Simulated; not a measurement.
[closo-1-(CN)B8H7]2- (CH7B8N²⁻). Total charge -2; singlet. Geometry PBE0-D4/def2-SVPD, basis def2-TZVPD.

| run | HOMO (eV) | LUMO (eV) |
| --- | --- | --- |
| A | 2.47 | 5.88 |
| B | 3.17 | 5.55 |
| C | 3.52 | 5.56 |
| D | 3.37 | 5.52 |
| E | 2.64 | 5.74 |
| F | 3.27 | 6.08 |

B3LYP takes the VWN-RPA correlation. A multiply charged anion in the gas phase is held together partly by the finite basis.

**Question.** The runs used B3LYP, BLYP, LDA (SPW92), PBE, PBE0, r2SCAN. Estimate which is which.

**Answer.** A PBE0 (25 % exact exchange); B LDA (SPW92) (0 % exact exchange); C BLYP (0 % exact exchange); D PBE (0 % exact exchange); E B3LYP (20 % exact exchange); F r2SCAN (0 % exact exchange). Exact exchange lowers occupied and raises empty levels; among semilocal functionals meta-GGAs tend to open the gap a little, and such runs are hard to tell apart. The gap grows from 2.04 eV (BLYP) to 3.41 eV (PBE0). At PBE0-D4/def2-TZVPD, LDA (SPW92)/def2-TZVPD, BLYP-D4/def2-TZVPD, PBE-D4/def2-TZVPD and others the highest occupied level of the charge -2 singlet lies above zero (up to 3.52 eV). The electron is either unbound and held by the finite basis, or the level is raised by self-interaction error.

Timing: 6 timed runs behind this (inputs of 17 atoms) needed 4.2 to 16 s of wall time each (median 8.8 s), on 4 threads of Intel Xeon Platinum 8581C. Among them: BLYP-D4/def2-TZVPD single point, 7.5 s; PBE-D4/def2-TZVPD single point, 8 s; PBE0-D4/def2-TZVPD single point, 16 s. This isn't a like-for-like benchmark. The hosts were shared, so the times are rough. The program was a development build.
